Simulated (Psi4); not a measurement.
Psi4 was given this input:
```
memory 2 GB

molecule mol {
-1 1
C    -0.010751    0.960170    0.093412
C     0.755777   -0.344508    0.026624
C    -0.748251   -0.360884    0.021847
H    -0.012597    1.431798   -0.941996
H     1.255392   -0.743614   -0.876342
H     1.261661   -0.709388    0.929634
H    -1.251796   -0.736753    0.921650
H    -1.233312   -0.770710   -0.884248
}

set {
  basis 6-31g**
  reference rks
}

energy('revpbe')
print_variables()
```

Problem. What does this run give for the nuclear repulsion energy, total energy, number of basis functions?

Solution. 
The nuclear repulsion energy is 68.4062 Eh, the total energy is -117.1648 Eh and the number of basis functions comes out as 70.

A gas-phase anion may not be bound at this level; its values then depend on the basis.
